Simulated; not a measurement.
The multiplicity was assumed; other spin states weren't computed.

H15N3NiO3 (charge +2) (charge 2, multiplicity 3)

Level of theory: PBE0-D3(BJ)/def2-TZVP // PBE-D3(BJ)/def2-SVP.

```
Item                                                                     Value
-------------------------------------  ---------------------------------------
highest occupied spin orbital                                        -15.66 eV
charge on the central atom (Mulliken)                                   0.66 e
total energy                                                      -51875.65 eV
cost                                   about 2.1 core-minutes (a rough figure)
```

Bonds (Å): Ni1–N2 2.098, Ni1–N6 2.097, Ni1–N10 2.100, Ni1–O14 2.171, Ni1–O17 2.146, Ni1–O20 2.150, N2–H3 1.033, N2–H4 1.032, N2–H5 1.033, N6–H7 1.033, N6–H8 1.033, N6–H9 1.033, N10–H11 1.033, N10–H12 1.033, N10–H13 1.033, O14–H15 0.978, O14–H16 0.979, O17–H18 0.979, O17–H19 0.979, O20–H21 0.978, O20–H22 0.978. Angles (°): N2–Ni1–N6 171.7, N2–Ni1–N10 93.9, N2–Ni1–O14 88.2, N2–Ni1–O17 91.4, N2–Ni1–O20 87.1, N6–Ni1–N10 93.8, N6–Ni1–O14 84.4, N6–Ni1–O17 91.0, N6–Ni1–O20 89.3, N10–Ni1–O14 175.6, N10–Ni1–O17 94.6, N10–Ni1–O20 94.0, O14–Ni1–O17 81.4, O14–Ni1–O20 90.0, O17–Ni1–O20 171.3, Ni1–N2–H3 120.1, Ni1–N2–H4 112.1, Ni1–N2–H5 108.1, H3–N2–H4 105.3, H3–N2–H5 105.3, H4–N2–H5 104.8, Ni1–N6–H7 108.5, Ni1–N6–H8 120.4, Ni1–N6–H9 111.2, H7–N6–H8 105.7, H7–N6–H9 104.9, H8–N6–H9 105.0, Ni1–N10–H11 110.5, Ni1–N10–H12 115.9, Ni1–N10–H13 115.2, H11–N10–H12 104.7, H11–N10–H13 104.7, H12–N10–H13 104.8, Ni1–O14–H15 134.0, Ni1–O14–H16 114.4, H15–O14–H16 105.6, Ni1–O17–H18 125.2, Ni1–O17–H19 125.9, H18–O17–H19 104.7, Ni1–O20–H21 125.6, Ni1–O20–H22 127.1, H21–O20–H22 104.9.
Charge +2, spin multiplicity 3.
